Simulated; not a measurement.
Input (CCSD(T)/cc-pwCVTZ):
A basis named .json is the Basis Set Exchange file of that set.

Input:
```yaml
crystal:
  periodic: [false, false, false]
  atoms:
    - {symbol: F, position_ang: [-1.24266727, 0.45784557, -0.84355110]}
    - {symbol: C, position_ang: [-0.34057539, 0.08116397, 0.06912834]}
    - {symbol: F, position_ang: [-1.01240281, -0.28696499, 1.16538175]}
    - {symbol: C, position_ang: [0.91024792, 0.91430640, 0.23464563]}
    - {symbol: C, position_ang: [1.56088113, -0.14473149, -0.23256775]}
    - {symbol: O, position_ang: [0.47768892, -1.01079204, -0.42950334]}
    - {symbol: H, position_ang: [1.12676465, 1.90769370, 0.57812612]}
    - {symbol: H, position_ang: [2.56403278, -0.46371582, -0.46581252]}
basis:
  gaussian:
    orbitals: cc-pwCVTZ.json
magnetization: {spin_polarized: false}
correlation: {method: ccsd_t, electrons: outside_noble_gas}
```

Output:

```
Functional definition: HF
integrals: 2.29 GiB planned
1730 factors; integrals over basis functions are off by at most 1.1e-3 eV
mean field: 1.46 GiB planned
mean field evaluation 1: about -10569.1493 eV, gradient 4.5e1 eV
mean field evaluation 2: about -10569.7999 eV, gradient 4.6e1 eV
mean field evaluation 4: about -10573.7861 eV, gradient 4.4e0 eV
mean field evaluation 8: about -10573.8597 eV, gradient 3.8e-1 eV
mean field evaluation 16: about -10573.8603 eV, gradient 1.6e-6 eV
mean field -10573.86025097 eV, -388.5821970032 hartree, gradient 1.6e-6 eV, S^2 0.000000; 0 other end points of the search recorded, 0 dependent functions left out
6 core orbitals not correlated
reference -10573.86025097 eV, -388.5821970032 hartree; 17, 17 occupied and 263, 263 virtual orbitals, 1730 factors
second order -33.25808280 eV of doubles, -0.00000000 eV of singles
coupled cluster: 6.23 GiB planned
cycle   1  -32.51907951 eV  change    7.4e-1 eV  update   1.2e-1
cycle   2  -33.28860920 eV  change   -7.7e-1 eV  update   3.7e-2
cycle   3  -33.46530111 eV  change   -1.8e-1 eV  update   1.9e-2
cycle   4  -33.44049927 eV  change    2.5e-2 eV  update   4.8e-3
cycle   5  -33.43789867 eV  change    2.6e-3 eV  update   2.3e-3
cycle   6  -33.44055347 eV  change   -2.7e-3 eV  update   6.4e-4
cycle   7  -33.44021654 eV  change    3.4e-4 eV  update   2.6e-4
cycle   8  -33.43996306 eV  change    2.5e-4 eV  update   8.8e-5
cycle   9  -33.43998783 eV  change   -2.5e-5 eV  update   4.2e-5
perturbative correction -1.39552913 eV, -0.0512847498 hartree
Total energy: -10608.69576793 eV, -389.8623786393 hartree
```
